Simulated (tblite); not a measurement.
C₆H₁₃NSi₂.
Geometry (GFN2-xTB, Å), atoms numbered from 1 in this order:
```
atom  x, y, z in Å
N1     2.436   -1.831    0.005
C2     2.530   -0.867    0.829
C3     1.677    0.287    0.817
C4     0.764    0.613   -0.124
C5    -0.080    1.824    0.035
Si6   -1.772    1.289    0.763
C7    -2.411   -0.138   -0.317
Si8   -1.028   -1.359   -0.816
C9     0.454   -0.245   -1.284
H10    3.128   -2.566    0.139
H11    3.283   -0.845    1.633
H12    1.826    0.971    1.644
H13   -0.240    2.311   -0.927
H14    0.391    2.547    0.700
H15   -1.574    0.856    2.150
H16   -2.679    2.446    0.731
H17   -2.859    0.274   -1.222
H18   -3.212   -0.664    0.199
H19   -0.701   -2.235    0.307
H20   -1.440   -2.137   -1.993
H21    1.308   -0.873   -1.522
H22    0.189    0.361   -2.151
```

Method: GFN2-xTB as coded in tblite; computed harmonic values from a numerical Hessian at the method's own geometry, unscaled. The method is semi-empirical: single wavenumbers can be off by several per cent or more. Modes of hydrogen on silicon can be 10 to 20 % off. One conformer, not necessarily the lowest.

Harmonic wavenumbers (cm⁻¹): 58.6, 69.7, 100.5, 127.3, 217.6, 230.0, 259.9, 275.0, 359.3, 412.0, 456.5, 459.5, 536.3, 553.2, 556.7, 614.9, 640.6, 682.0, 687.4, 697.9, 713.3, 747.6, 760.0, 773.0, 787.3, 789.8, 809.4, 837.2, 852.3, 896.2, 998.1, 1001.8, 1066.9, 1080.0, 1121.0, 1143.8, 1169.1, 1191.8, 1207.4, 1258.7, 1348.5, 1415.5, 1431.6, 1459.1, 1476.6, 1605.0, 1673.0, 2199.7, 2205.0, 2236.9, 2281.9, 2802.0, 2969.4, 2974.9, 2980.0, 2997.5, 3003.6, 3025.6, 3046.8, 3336.7.

A = 1775, B = 912.9, C = 697.5 MHz; mass 155.059 u (most abundant isotopes); point group C1, symmetry number 1.

Problem. Zero-point energy?

Solution. Half the sum of the wavenumbers: 36834 cm⁻¹ = 105.31 kcal/mol.

Problem. What is S at 500 K and 1 bar for an ideal gas of classical rigid rotors and harmonic oscillators?

Solution. Translation 43.62, rotation 31.57, vibration 57.68: S = 132.9 cal/(mol K).

Problem. And Cp and H(500 K) − H(0)?

Solution. Cp = 69.16 cal/(mol K), of which vibrations give 61.21 (their classical limit is 60 R = 119.2); H(500 K) − H(0) = 19.50 kcal/mol without the zero-point energy, 15.53 from vibrations.

Problem. How do the functions run with temperature in this model?

Solution. 
| T (K) | S (cal/(mol K)) | Cp (cal/(mol K)) | H − H(0) (kcal/mol) | G − H(0) (kcal/mol) | ln q(vib) |
| --- | --- | --- | --- | --- | --- |
| 100 | 70.6 | 18.9 | 1.30 | -5.76 | 1.60 |
| 200 | 87.6 | 32.2 | 3.82 | -13.69 | 4.28 |
| 300 | 103.4 | 46.6 | 7.77 | -23.25 | 7.20 |
| 800 | 170.2 | 89.4 | 43.57 | -92.59 | 22.52 |
| 1000 | 191.1 | 98.0 | 62.35 | -128.77 | 28.19 |

q(vib) and H(0) count from the zero-point level.

Problem. Blend soft modes into free rotors: weight 1/[1 + (100 cm⁻¹/ν̃)⁴] for the oscillator and the rest for a rotor with moment μB/(μ + B), μ = h/(8π²ν), B = 10⁻⁴⁴ kg m². What vibrational entropy results?

Solution. 54.24 cal/(mol K) in place of 57.68, which changes −T·S at 500 K by +1.72 kcal/mol.

Hindered rotation and anharmonicity are outside this model. Other conformers, if any are populated, would add a mixing term that is left out. The structure is chiral; the term R ln 2 for an equal mix with its mirror image is left out.

Run time: the GFN2-xTB harmonic vibrations run behind this (22 atoms in its input) took 2.1 s on one thread of Arm Neoverse N1, with a peak memory of 0.18 GiB. The host was shared with other jobs, which can slow a run.
